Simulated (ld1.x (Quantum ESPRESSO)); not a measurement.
lead (Pb): PAW pseudisation with PBE, scalar-relativistic reference atom.

* Element: Pb
* Generator: ld1.x (Quantum ESPRESSO) 7.5
* Type: PAW
* Functional: PBE
* Relativity: scalar-relativistic
* Frozen core: [Xe] 4f14 5d10
* Valence charge: 4
* Reference configuration: 6s2 6p2
* Partial waves: 6s (bound): rcut 1.25, rcutus 1.55 bohr; 6s channel at -0.05 Ry: rcut 1.25, rcutus 1.55 bohr; 6p (bound): rcut 1.70, rcutus 2.35 bohr; 6p channel at 1.4 Ry: rcut 1.70, rcutus 2.35 bohr; 6d channel at 0.15 Ry: rcut 2.10, rcutus 2.55 bohr; 6d channel at 2.1 Ry: rcut 2.10, rcutus 2.55 bohr
* Local potential: all-electron potential smoothed inside 2.20 bohr (lloc = -1)
* Core correction: a·sin(br)/r model core, default radius (ld1.x builds one for every PAW set, though the input has nlcc=.false.)
* Augmentation charge: BESSEL, radius 1.25 bohr

All-electron outer shells of the reference configuration (PBE, scalar-relativistic, ld1.x):

```csv
shell,level (eV),outermost node (bohr),outermost maximum (bohr)
5p,-85.83,0.49,0.88
5d,-21.18,0.52,1.07
6s,-12.04,1.01,1.95
6p,-3.50,1.18,2.67
```

Problem. Does the generator finish with these settings?

Solution. No. ld1.x (Quantum ESPRESSO) 7.5 stopped with "new_paw_hamiltonian: negative rho": the spherical valence density built from the smooth waves and the augmentation charge turned negative at some radius.

Cost: the run behind this lasted 0.2 s of wall time on one thread (processor not recorded).
